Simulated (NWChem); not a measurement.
Molecule: GaH2SCl2F; SMILES of its parts S.[F][Ga]([Cl])[Cl]

```xyz
7

Ga     0.1651     0.1881     0.2622
F     -0.3345    -0.1502     1.9381
Cl    -0.2635     2.1533    -0.5072
Cl     1.8987    -0.9197    -0.4190
S     -1.6995    -1.3437    -0.6140
H     -0.7970    -2.3635    -0.7134
H     -1.9187    -1.5878     0.7131
```
Atoms are numbered in this order, from 1.

Computed with NWChem. Pople sets run with spherical d functions. Medium grid unless said otherwise, to which SCAN and Minnesota functionals are sensitive. Coordinates come from a PBE-D3(BJ)/def2-SVP optimisation. Hybrids' shares of exact exchange are those that their runs print; pure functionals count as 0. The functionals differ in more than this share.

```csv
row,share of exact exchange,orbital gap (eV)
PBE/6-31G*,0.00,5.24
RPBE/6-31G*,0.00,5.30
B3LYP/6-31G*,0.20,7.05
PBE0/6-31G*,0.25,7.65
M06/6-31G*,0.27,7.37
M05-2X/6-31G*,0.56,withheld
```

Question: Fit a straight line of the last column on the one before it, predict the withheld value, and compare with the run.

Answer: 
1. Means of the 5 shown rows: x = 0.144, y = 6.522. Slope Σ(x − x̄)(y − ȳ)/Σ(x − x̄)² = 0.6166/0.07172 = 8.597; intercept 5.284.
2. The shown rows scatter about the line by 0.146 (root mean square); the largest residual is -0.24, at M06/6-31G*.
3. At x = 0.56 (M05-2X/6-31G*; beyond the shown range) the line gives 10.10.
4. The run gives 10.21, +0.11 from the line, 0.8 times the scatter.
